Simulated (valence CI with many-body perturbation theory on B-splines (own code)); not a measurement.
**Th59+: key properties**

Calculated by relativistic CI+MBPT: three valence electrons over a frozen Dirac-Fock core [Ar] 3d10, a basis of 11 s, 11 p, 10 d, 8 f, 5 g, 2 h functions for each j, with the one-electron correlation potential Σ1 (screened to all orders), the two-electron term Σ2, the three-electron term Σ3, Breit, model QED; selected single and double excitations, second order for the rest, scaled by the run's own slope (own B-spline code, finite nucleus).

No measured spectrum was set against this ion. As an estimate, large intervals hold to a few tenths of a per cent, small ones and those within an open d or f shell to about a per cent.

Levels are named by their leading jj configuration (3d3/2^4 stands for four electrons in 3d with j = 3/2), which in mixed levels can hold well under half, so a name can repeat and another be missing.

Rates and lifetimes use the calculated energies. Strong lines usually hold to 10 to 20 %, long lifetimes can be off by a factor of two.

(1) What is the ground level?

(2) Among levels below 108.76 Ry, which E1 lines absorb most strongly from the ground level?

(3) Name the longest-lived excited levels whose lifetime is computed, and their main decay.

(4) How well does LS coupling describe the low levels?

(5) What is the ionisation energy?

(6) Where does the other parity begin?

Results:

(1) (4s^2 4p1/2) J=1/2, composition 100 % 4s²4p ²P°, g = 0.654.

(2) to (4s^2 4d3/2) J=3/2 at 2.474 nm, f = 0.944; to (4s 4p1/2 4p3/2) J=3/2 at 2.883 nm, f = 0.494; to (4s 4p1/2 4p3/2) J=1/2 at 2.867 nm, f = 0.433.

(3) (4s 4p3/2 4d5/2) J=9/2 at 69.67 Ry lives 9.42 ns, mostly by M1 to (4s 4p1/2 4d5/2) J=7/2; (4s^2 4p3/2) J=3/2 at 20.61 Ry lives 3.87 ns, mostly by E1 to (4s 4p1/2^2) J=1/2.

(4) Among the lowest 20 levels the leading LS term, summed over configurations, holds 64 % on average. For single configurations the figures are 64 % in LS and 98 % in jj coupling. Terms mix most in the J = 3/2 level at 47.30 Ry, where the leading one holds 32 %.

(5) 4026.7 eV; NIST lists 4025 ± 7 eV (theoretical).

(6) At (4s 4p1/2^2) J=1/2, 10.39 Ry.

The calculation behind this needed 1.9 min on one thread of AMD EPYC 7R43 (Zen 3). The host was shared, so the time is rough.
